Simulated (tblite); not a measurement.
Compound: C₉H₈F₂.
Numbering: `[F:1][CH2:2][C:3]1=[C:4]([F:5])[C@@H:6]2[CH:7]=[CH:8][C@@H:9]3[C@H:10]1[C@H:11]23` (hydrogens: H12, H13 on C2; H14 on C6; H15 on C7; H16 on C8; H17 on C9; H18 on C10; H19 on C11)

Computed with GFN2-xTB (tblite), gas phase: L-BFGS steps from a force-field or distance-geometry start until the largest atomic force falls under 0.01 eV/Å.

Step 20: E = -891.4725 eV
```
atom  x, y, z in Å  |  force x, y, z in eV/Å
F1      3.3046   -0.0551   -0.4460    0.038  -0.035  -0.013
C2      2.4162   -0.6291    0.4398    0.015  -0.017   0.010
C3      1.0635   -0.0351    0.2465    0.016   0.024  -0.051
C4      0.2867    0.5547    1.1614    0.054   0.019  -0.028
F5      0.5001    0.5647    2.4856   -0.004   0.033  -0.023
C6     -1.0090    1.0624    0.5800    0.005   0.002   0.048
C7     -1.8358   -0.1819    0.8123   -0.025  -0.013  -0.028
C8     -1.7655   -0.9928   -0.2438    0.017   0.005  -0.025
C9     -1.0109   -0.3670   -1.3326    0.021   0.021   0.002
C10     0.4423    0.1237   -1.0766   -0.030   0.000  -0.027
C11    -0.7295    1.0498   -0.9239   -0.020   0.030   0.042
H12     2.4332   -1.7053    0.2328   -0.026  -0.022   0.006
H13     2.7973   -0.4247    1.4443   -0.013  -0.041   0.031
H14    -1.3751    1.9870    1.0155   -0.065   0.010   0.014
H15    -2.2849   -0.3908    1.7668   -0.002  -0.010  -0.015
H16    -2.2078   -1.9697   -0.3313    0.038   0.010   0.025
H17    -1.2223   -0.6354   -2.3570   -0.008  -0.029   0.026
H18     1.0848    0.1347   -1.9440    0.017   0.037   0.018
H19    -0.8976    1.9191   -1.5375   -0.029  -0.024  -0.013
```

Step 21: E = -891.4735 eV
```
atom  x, y, z in Å  |  force x, y, z in eV/Å
F1      3.3069   -0.0585   -0.4440    0.032  -0.034  -0.026
C2      2.4151   -0.6304    0.4394    0.016  -0.023   0.033
C3      1.0631   -0.0335    0.2450    0.023   0.028  -0.035
C4      0.2865    0.5565    1.1605    0.066   0.012  -0.022
F5      0.5002    0.5641    2.4847   -0.005   0.036  -0.023
C6     -1.0098    1.0639    0.5802   -0.001  -0.010   0.044
C7     -1.8345   -0.1816    0.8133   -0.028  -0.040  -0.038
C8     -1.7617   -0.9930   -0.2429   -0.019  -0.006  -0.021
C9     -1.0113   -0.3650   -1.3338    0.026  -0.019   0.034
C10     0.4418    0.1272   -1.0777   -0.018  -0.026  -0.011
C11    -0.7314    1.0508   -0.9231    0.002   0.024   0.009
H12     2.4300   -1.7074    0.2329   -0.029   0.000   0.006
H13     2.7973   -0.4269    1.4445   -0.034  -0.046   0.016
H14    -1.3784    1.9877    1.0139   -0.060   0.022   0.028
H15    -2.2840   -0.3928    1.7676    0.011  -0.002  -0.031
H16    -2.2043   -1.9710   -0.3287    0.057   0.037   0.021
H17    -1.2239   -0.6362   -2.3575   -0.002  -0.015   0.034
H18     1.0870    0.1379   -1.9429    0.005   0.045   0.001
H19    -0.8985    1.9174   -1.5389   -0.043   0.016  -0.020
```

Problem. Estimate the geometry and energy of step 22. (The exact step hangs on the optimiser's Hessian estimate; all steps are aligned on step 21, rigid shifts and turns removed.)

Solution. E = -891.4748 eV, largest force 0.082 eV/Å
```
atom  x, y, z in Å  |  force x, y, z in eV/Å
F1      3.3100   -0.0637   -0.4419    0.022  -0.038  -0.029
C2      2.4137   -0.6324    0.4392    0.014  -0.023   0.039
C3      1.0632   -0.0308    0.2427    0.030   0.026  -0.003
C4      0.2872    0.5592    1.1590    0.054   0.011  -0.012
F5      0.4998    0.5636    2.4834    0.003   0.039  -0.021
C6     -1.0108    1.0657    0.5812   -0.007  -0.016   0.018
C7     -1.8330   -0.1817    0.8139   -0.018  -0.046  -0.034
C8     -1.7571   -0.9931   -0.2422   -0.048  -0.013  -0.006
C9     -1.0112   -0.3630   -1.3349    0.025  -0.053   0.057
C10     0.4410    0.1311   -1.0794    0.009  -0.037   0.010
C11    -0.7337    1.0524   -0.9221    0.023   0.012  -0.032
H12     2.4250   -1.7102    0.2333   -0.030   0.020   0.004
H13     2.7965   -0.4308    1.4451   -0.052  -0.046   0.001
H14    -1.3835    1.9893    1.0120   -0.043   0.015   0.039
H15    -2.2818   -0.3954    1.7685    0.019   0.004  -0.042
H16    -2.1982   -1.9723   -0.3247    0.063   0.042   0.010
H17    -1.2260   -0.6374   -2.3575    0.005   0.001   0.037
H18     1.0898    0.1429   -1.9417   -0.012   0.052  -0.019
H19    -0.9004    1.9157   -1.5412   -0.055   0.052  -0.019
```

The energy changes by -0.0013 eV. The first-order estimate −F·Δx gives -0.0017 eV and the mean of the old and new forces, exact on a quadratic surface, -0.0013 eV. The step makes an angle of 65° with the force vector and moves no atom by more than 0.007 Å.

What follows is the cost of the whole relaxation. Hardware: an AMD EPYC 7R43 with one thread, no GPU, shared host with 256 logical CPUs at a one-minute load of 118. Cost: 0.53 s.
